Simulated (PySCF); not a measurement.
1-ethynyl-1-methylcyclopropane (C6H8), SMILES C#CC1(C)CC1. Heavy atoms are numbered as in [CH:1]#[C:2][C:3]1([CH3:4])[CH2:5][CH2:6]1. Hydrogens are named by the atom that carries them.

Coordinates come from a ωB97X-D3(BJ)/def2-SVP optimisation.

Calculation: PBE0/def2-TZVP (PySCF).

Atomic charges (e), one atom of each kind:

| atom | Mulliken | meta-Löwdin | Löwdin | IAO |
|---|---|---|---|---|
| C1 (CH) | -0.13 | -0.24 | -0.11 | -0.27 |
| C2 | -0.04 | -0.04 | -0.07 | -0.03 |
| C3 | -0.03 | 0.04 | -0.27 | 0.02 |
| C4 (CH3) | -0.37 | -0.33 | -0.25 | -0.41 |
| C5 (CH2) | -0.24 | -0.23 | -0.19 | -0.29 |
| H on C1 | 0.17 | 0.17 | 0.13 | 0.20 |
| H on C4 | 0.13 | 0.12 | 0.13 | 0.15 |
| H on C5 | 0.12 | 0.12 | 0.14 | 0.15 |

Computed Mayer and Wiberg (Löwdin basis) orders of the bonds:
```tsv
bond	Mayer	Wiberg
C1–C2	2.62	2.94
C2–C3	1.28	1.19
C3–C4	1.04	1.18
C3–C5	0.89	1.14
C3–C6	0.89	1.14
C5–C6	1.02	1.28
```
